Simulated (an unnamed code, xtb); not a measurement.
# C5H8SSe: which of two isomers lies lower

Structure I: `C[C@@H]1C[Se]C=CS1`, a singlet. Structure II: `S[C@@H]1CC=C[Se]C1`, a singlet. Both are isolated molecules in the gas phase, relaxed with B3LYP-D3(BJ)/def2-SVP; the shapes shown needn't be the lowest conformers.

I (Å):

```yaml
atoms:
  - { symbol: C, position_ang: [-1.8521, 2.0333, -0.3856] }
  - { symbol: C, position_ang: [-1.3052, 0.7490, 0.2381] }
  - { symbol: C, position_ang: [-1.4582, -0.4419, -0.7060] }
  - { symbol: C, position_ang: [-1.0800, -2.0638, 1.6864] }
  - { symbol: C, position_ang: [-1.7264, -1.0940, 2.3523] }
  - { symbol: S, position_ang: [-2.2081, 0.5145, 1.8269] }
  - { symbol: Se, position_ang: [-0.4974, -2.0555, -0.1220] }
  - { symbol: H, position_ang: [-1.2913, 2.2762, -1.3019] }
  - { symbol: H, position_ang: [-2.9158, 1.9226, -0.6486] }
  - { symbol: H, position_ang: [-1.7572, 2.8826, 0.3083] }
  - { symbol: H, position_ang: [-0.2409, 0.8812, 0.4844] }
  - { symbol: H, position_ang: [-2.5188, -0.6890, -0.8531] }
  - { symbol: H, position_ang: [-1.0177, -0.2020, -1.6863] }
  - { symbol: H, position_ang: [-0.8500, -3.0017, 2.1986] }
  - { symbol: H, position_ang: [-2.0295, -1.2768, 3.3885] }
```

II (Å):

```xyz
15

C    -0.3588   -0.3074    1.3611
C    -1.1838   -1.0410    0.2973
C    -2.3379   -1.8456    0.8341
C    -2.9044   -1.7296    2.0425
C    -1.2050    0.5840    2.2613
S     0.9047    0.6936    0.4549
Se   -2.4282   -0.4782    3.3939
H     1.6210    1.0545    1.5445
H     0.1742   -1.0475    1.9765
H    -1.5599   -0.3049   -0.4400
H    -0.5124   -1.7062   -0.2706
H    -2.7511   -2.5984    0.1534
H    -3.7315   -2.3811    2.3376
H    -0.5815    1.1531    2.9643
H    -1.7944    1.2950    1.6650
```

**Question.** Which of the two would you expect CCSD(T)/def2-SVP + ΔMP2/def2-TZVPP electronic energies to favour?

**Answer.** Too close to call at this level: CCSD(T)/def2-SVP + ΔMP2/def2-TZVPP gives E(II) − E(I) = +0.08 kcal/mol.

Level by level:

```csv
level,geometry,E(II) − E(I) (kcal/mol),departure from the last row (kcal/mol),"job, with rough time for the two"
GFN2-xTB,GFN2-xTB,−1.32,−1.41,optimisation
HF/STO-3G,GFN2-xTB,+6.80,+6.72,"single point, 0.66 s"
r2SCAN-D4/def2-SVP,GFN2-xTB,0.00,−0.09,"single point, 6 s"
B3LYP-D3(BJ)/def2-SVP,B3LYP-D3(BJ)/def2-SVP,−0.24,−0.32,"optimisation, 63 s"
HF/def2-SVP,B3LYP-D3(BJ)/def2-SVP,−3.50,−3.58,part of the CCSD(T) run
MP2/def2-SVP,B3LYP-D3(BJ)/def2-SVP,−1.24,−1.32,part of the CCSD(T) run
CCSD(T)/def2-SVP,B3LYP-D3(BJ)/def2-SVP,−2.06,−2.15,single point
CCSD(T)/def2-SVP + ΔMP2/def2-TZVPP,B3LYP-D3(BJ)/def2-SVP,+0.08,,"single point, 2.6 min"
```

As drawn, II has 1 C–C, 1 S–H in place of 1 C–S, 1 C–H.

The largest departure from CCSD(T)/def2-SVP + ΔMP2/def2-TZVPP is that of HF/STO-3G, 6.72 kcal/mol. The last row adds to CCSD(T) the change of the MP2 difference between the two basis sets, here +2.15 kcal/mol.

With thermal terms from frequencies at re-optimised GFN2-xTB minima (ideal gas, soft modes damped towards free rotors, one conformer each, 298.15 K, 1 atm): on the last row, ΔE + ΔZPE = −1.18, ΔH = −1.21, ΔG = −1.27 kcal/mol.

The correlated steps freeze 19 core orbitals; the filled d shell of Se is correlated, in a basis made for valence electrons. Codes used: unnamed code, xtb 6.7.1; the last row on 4 threads of Arm Neoverse V1 on a shared host.
